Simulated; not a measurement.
Correlation energies from several functionals, in hartree. Species: Cd2+ [Kr] 4d10; No+ [Rn] 5f14 7s1; Ge3+ [Ar] 3d10 4s1. All-electron calculation, non-relativistic Kohn-Sham, PBE, spin-polarised, spherical densities, point nucleus. Program: a radial shooting solver on a logarithmic mesh with Libxc functionals. Every spin shell is full or empty, so the densities are truly spherical. Functionals are evaluated on that one density, not self-consistently.

functional,Cd2+,No+,Ge3+
PW92,-4.4725,-10.936,-2.7115
PZ,-4.4702,-10.949,-2.7070
Wigner,-2.4778,-5.4703,-1.5365
PBEsol,-2.8161,-7.3349,-1.6314
LYP,-2.3670,-5.6243,-1.4364
TPSS,-2.4933,-6.5871,-1.4277
revTPSS,-2.5215,-6.6330,-1.4472
SCAN,-2.4750,-6.6614,-1.4309
r2SCAN,-2.4882,-6.6668,-1.4399
B95,-3.0327,-8.2478,-1.7253
Tao-Mo,-2.4064,-6.4748,-1.3625

Time and hardware: 3 timed runs behind this took 0.12 to 0.25 s of wall time each, on one thread (processor not recorded).
